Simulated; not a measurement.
All-electron atom: the chlorine ion Cl2+ in [Ne] 3s2 3p2 4s1 (not the ground configuration). All-electron calculation, non-relativistic Kohn-Sham, exchange-only PBE, spin-unpolarised, spherical densities, point nucleus. Program: a radial shooting solver on a logarithmic mesh with Libxc functionals.

X-ray form factor f0, the Fourier transform of the density (f0(0) = 15):

sin(theta)/lambda (1/angstrom),f0 (electrons)
0.05,14.546
0.1,13.498
0.15,12.361
0.2,11.344
0.25,10.442
0.3,9.634
0.4,8.312
0.5,7.340
0.6,6.562
0.8,5.187
1,3.980
1.25,2.853
1.5,2.148
2,1.495

Cost: the calculation behind this took 0.09 s of wall time on one thread (processor not recorded).
